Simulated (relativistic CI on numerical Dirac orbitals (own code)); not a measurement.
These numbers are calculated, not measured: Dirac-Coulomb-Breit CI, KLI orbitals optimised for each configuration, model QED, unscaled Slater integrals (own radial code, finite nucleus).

CI space (outside the closed core [Kr]): 4d10.4f14.5s, 4d10.4f14.5p, 4d10.4f14.5d, 4d10.4f13.5s2, 4d10.4f14.5f, 4d10.4f14.5g, 4d10.4f13.5s.5p, 4d10.4f14.6s, 4d10.4f13.5s.5d, 4d9.4f14.5s2, 4d10.4f14.6p, 4d10.4f13.5s.5f, 4d10.4f14.6d, 4d9.4f14.5s.5p, 4d10.4f13.5s.6s, 4d10.4f14.6f, 4d10.4f13.5s.5g. Double excitations out of closed p, d and f shells are left out; levels of such configurations are missing from the list, as are those of other unlisted configurations, and high levels can miss mixing partners.

At this charge energies of transitions that change n are usually good to better than 1 %, and those within a shell (Δn = 0) to a few per cent.

Outline of the computed level scheme of Rf XLIV. Lowest level of each configuration: 4d10.4f14.5s 2S_1/2 at 0.000 eV; 4d10.4f14.5p 2P°_1/2 at 94.814 eV; 4d10.4f13.5s2 2F°_7/2 at 304.589 eV; 4d10.4f13.5s.5p 4D_7/2 at 388.555 eV; 4d10.4f14.5d 2D_3/2 at 408.589 eV; 4d10.4f14.5f 2F°_5/2 at 615.350 eV; 4d10.4f13.5s.5d 4P°_5/2 at 706.905 eV; 4d10.4f14.6s 2S_1/2 at 724.767 eV.

Some strong electric-dipole decays among the lowest 45 levels: 4d10.4f14.6s 2S_1/2 → 4d10.4f14.5p 2P°_3/2 (5.3e+12 s⁻¹); 4d10.4f13.5s.5d 2H°_11/2 → 4d10.4f13.5s.5p 2G_9/2 (2.7e+12 s⁻¹); 4d10.4f14.5d 2D_3/2 → 4d10.4f14.5p 2P°_1/2 (2.7e+12 s⁻¹); 4d10.4f13.5s.5p 2F_5/2 → 4d10.4f13.5s2 2F°_5/2 (2.4e+12 s⁻¹); 4d10.4f13.5s.5p 2F_7/2 → 4d10.4f13.5s2 2F°_7/2 (2.4e+12 s⁻¹); 4d10.4f13.5s.5d 2P°_3/2 → 4d10.4f13.5s.5p 2D_5/2 (2.4e+12 s⁻¹); 4d10.4f13.5s.5p 2G_7/2 → 4d10.4f13.5s2 2F°_5/2 (2.3e+12 s⁻¹); 4d10.4f13.5s.5p 2G_9/2 → 4d10.4f13.5s2 2F°_7/2 (2.3e+12 s⁻¹).

LS names give the leading component of a level, which can be under half, so a name can repeat, a term be missing and a line seem to break the LS rules.

Time and hardware: the run behind this took 1.3 s of wall time on one thread of Arm Neoverse V1. The host was shared with other jobs, which can slow a run.
